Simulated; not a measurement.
One geometry of mu-SMe-B2H5 (CH8B2S), several levels of theory.

```yaml
crystal:
  periodic: [false, false, false]
  atoms:
    - {symbol: B, position_ang: [0.333469, 0.624193, 1.221147]}
    - {symbol: S, position_ang: [-1.118589, 0.018901, 0.113015]}
    - {symbol: C, position_ang: [-0.561107, -1.620629, -0.480674]}
    - {symbol: B, position_ang: [0.156820, 1.238772, -0.653707]}
    - {symbol: H, position_ang: [1.046913, 1.339097, 0.341855]}
    - {symbol: H, position_ang: [1.088047, -0.267361, 1.514377]}
    - {symbol: H, position_ang: [-0.045954, 1.416145, 2.042021]}
    - {symbol: H, position_ang: [-0.891401, -2.376643, 0.243860]}
    - {symbol: H, position_ang: [0.530902, -1.636550, -0.574246]}
    - {symbol: H, position_ang: [-1.028857, -1.807931, -1.456230]}
    - {symbol: H, position_ang: [-0.310707, 2.339451, -0.774687]}
    - {symbol: H, position_ang: [0.800473, 0.732535, -1.536709]}
basis:
  gaussian: {orbitals: def2-TZVP, initial_orbitals: start.molden}
hamiltonian: {xc: pbe, dispersion: d4}
scf: {omitted_lower_state_checks: [starts]}
output: {forces: true, orbitals: {seedname: orbitals}}
```

The file start.molden holds the orbitals of an earlier run on this structure, at another level or in another basis.

```sh
$ dft run in.yaml --threads 4 --pin off --events-out ev --progress --plain --max-ram 3916MiB
```

Output, abridged:

```
Functional definition: PBE
  name "PBE"
  cite "Perdew, Burke & Ernzerhof, Phys. Rev. Lett. 77, 3865 (1996) doi:10.1103/PhysRevLett.77.3865"
  parent pbe
  parameter kappa = 0.804
  parameter beta = 0.06672455060314922
  exchange = pbe_x(kappa = kappa, mu = beta*pi^2/3)
  correlation = pbe_c(beta = beta)
these checks for a lower state are left out or cut short: starts
1131 factors; their error is unknown
mean field evaluation 1: about -13348.2048 eV, gradient 9.6e0 eV
mean field evaluation 2: about -13348.2874 eV, gradient 9.7e-2 eV
mean field evaluation 4: about -13348.2576 eV, gradient 2.3e-4 eV
mean field -13348.25759289 eV, -490.5394187646 hartree, gradient 2.7e-5 eV, S^2 0.000000; 0 other end points of the search recorded, 0 dependent functions left out
the calculation of the forces begins
reference -13348.25763880 eV, -490.5394204520 hartree; 20, 20 occupied and 158, 158 virtual orbitals, 1131 factors
Total energy: -13348.49966787 eV, -490.5483148563 hartree
Atom 0 at     0.333469     0.624193     1.221147 Å, force    -0.121412    -0.024889    -0.191097 eV/Å
Atom 1 at    -1.118589     0.018901     0.113015 Å, force     0.250324     0.022696    -0.019069 eV/Å
Atom 2 at    -0.561107    -1.620629    -0.480674 Å, force    -0.000885     0.034611     0.012458 eV/Å
Atom 3 at     0.156820     1.238772    -0.653707 Å, force    -0.087190    -0.138134     0.159578 eV/Å
Atom 4 at     1.046913     1.339097     0.341855 Å, force     0.043868     0.026920     0.003104 eV/Å
Atom 5 at     1.088047    -0.267361     1.514377 Å, force    -0.057636     0.068196    -0.039708 eV/Å
Atom 6 at    -0.045954     1.416145     2.042021 Å, force     0.026305    -0.047723    -0.069611 eV/Å
Atom 7 at    -0.891401    -2.376643     0.243860 Å, force     0.007872     0.043766    -0.026220 eV/Å
Atom 8 at     0.530902    -1.636550    -0.574246 Å, force    -0.062403     0.042987     0.018858 eV/Å
Atom 9 at    -1.028857    -1.807931    -1.456230 Å, force     0.013225     0.019436     0.047006 eV/Å
Atom 10 at    -0.310707     2.339451    -0.774687 Å, force     0.034171    -0.075641     0.023180 eV/Å
Atom 11 at     0.800473     0.732535    -1.536709 Å, force    -0.046239     0.027776     0.081523 eV/Å
Dipole moment:    -0.099738    -0.478196    -0.147941 e Å
Checks for a lower state left out: starts
```

Run time 1.8 s (4 threads of Intel Xeon on a shared host).

First input, but with `gaussian: {orbitals: def2-SVP, initial_orbitals: start.molden}`, `output: {orbitals: {seedname: orbitals}}` (abridged; 0.91 s):

```
Functional definition: PBE
mean field -13341.64580769 eV, -490.2964401402 hartree, gradient 7.9e-6 eV, S^2 0.000000
Total energy: -13341.88787388 eV, -490.3053359086 hartree
Checks for a lower state left out: starts
```

As the first input, with `gaussian: {orbitals: 6-31G}`, `hamiltonian: {xc: {name: B3LYP}, dispersion: d4}`, `output: {orbitals: {seedname: orbitals}}` (abridged; 0.96 s):

```
Functional definition: B3LYP
mean field -13354.43077992 eV, -490.7662792039 hartree, gradient 8.4e-5 eV, S^2 0.000000
Total energy: -13354.82233907 eV, -490.7806687372 hartree
Checks for a lower state left out: starts
```

First input, but with `hamiltonian: {xc: {name: B3LYP}, dispersion: d4}`, `output: {orbitals: {seedname: orbitals}}` (abridged; 1.9 s):

```
Functional definition: B3LYP
mean field -13357.99686504 eV, -490.8973304146 hartree, gradient 2.6e-5 eV, S^2 0.000000
Total energy: -13358.38846787 eV, -490.9117215534 hartree
Checks for a lower state left out: starts
```

First input, but with `correlation: {method: mp2}`, `output: {orbitals: {seedname: orbitals}}` and without the key `hamiltonian` (abridged; 1.9 s):

```
Functional definition: HF
mean field -13318.84072348 eV, -489.4583687534 hartree, gradient 3.4e-6 eV, S^2 0.000000
8 core orbitals not correlated: weight in the atoms' cores, before any rotation towards them, 1.000 or more for the frozen orbitals, at most 0.000 for the correlated occupied ones
second order -16.09681435 eV of doubles, -0.00000000 eV of singles
Total energy: -13334.93753783 eV, -490.0499157700 hartree
Checks for a lower state left out: starts
```

As the first input, with `hamiltonian: {xc: pbe}`, `correlation: {method: rpa}` and without the key `output` (abridged; 3 s):

```
Functional definition: PBE
mean field -13348.25753208 eV, -490.5394165299 hartree, gradient 9.1e-6 eV, S^2 0.000000
8 core orbitals not correlated: weight in the atoms' cores, before any rotation towards them, 1.000 or more for the frozen orbitals, at most 0.000 for the correlated occupied ones
Total energy: -13346.19284296 eV, -490.4635406045 hartree
Checks for a lower state left out: starts
```

As the first input, with `hamiltonian: {xc: pbe0, dispersion: d4}`, `output: {orbitals: {seedname: orbitals}}` (abridged; 2 s):

```
Functional definition: PBE0
mean field -13349.90785173 eV, -490.6000646585 hartree, gradient 7.9e-6 eV, S^2 0.000000
Total energy: -13350.11023940 eV, -490.6075022682 hartree
Checks for a lower state left out: starts
```

Geometry: B3LYP-D4/def2-SVP.

B3LYP takes the VWN-RPA correlation. Correlated methods freeze 8 core orbitals.
